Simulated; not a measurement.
Reactions of `C[SiH2][AsH]O`.

Program: an electronic-structure code. Geometries: PBE0-D4/def2-TZVP. ΔE: electronic, gas phase. CCSD(T)/CBS adds triple-zeta CCSD(T) − MP2 to the extrapolated MP2 energy (def2 sets, frozen cores). This one scheme is used for every species. For As, Se, Ti outer-core shells are correlated without core-valence functions, which leaves a few kJ/mol of doubt a bond. Scalar relativity is left out up to krypton. Each species was taken in one conformer, which may not be the lowest.

(1) Order these by ΔE at CCSD(T)/CBS, lowest first. (Best estimate.)
A. `C[SiH2][AsH]O` + `[NH2][Al]([F])[SH]` → `C[S][Al]([NH2])[F]` + `O[AsH][SiH3]`
B. `C[SiH2][AsH]O` + `CC(C)N` → `CC(C)(C)N` + `O[AsH][SiH3]`
C. `C[SiH2][AsH]O` + `[NH2][AlH2]` → `C[SiH2][NH][AlH2]` + `O[AsH2]`
D. `C[SiH2][AsH]O` + `O=C[SeH]` → `C[SiH2][Se]C=O` + `O[AsH2]`
E. `C[SiH2][AsH]O` + `[SH][Ti]([Cl])([Cl])[Cl]` → `C[SiH2][S][Ti]([Cl])([Cl])[Cl]` + `O[AsH2]`
F. `C[SiH2][AsH]O` + `O[SiH2]F` → `C[SiH2]O[SiH2]F` + `O[AsH2]`
G. `C[SiH2][AsH]O` + `[AsH3]` → `C[SiH2][AsH2]` + `O[AsH2]`

Largest T1 diagnostic: 0.026, for `[SH][Ti]([Cl])([Cl])[Cl]`, so its coupled-cluster energy is less sure.

Answers

(1) F (-0.88 eV), E (-0.61 eV), D (-0.41 eV), C (-0.31 eV), G (-0.04 eV), B (+0.34 eV), A (+0.70 eV).

Wall times of runs on species here: PBE0-D4/def2-TZVP vibrational analysis (13 runs), 4.7 s to 5.1 min each. They ran on 2 to 4 threads of various Arm Neoverse processors (where recorded), plus one NVIDIA H100 GPU for one of the runs. Some shared hosts and GPUs; development build.
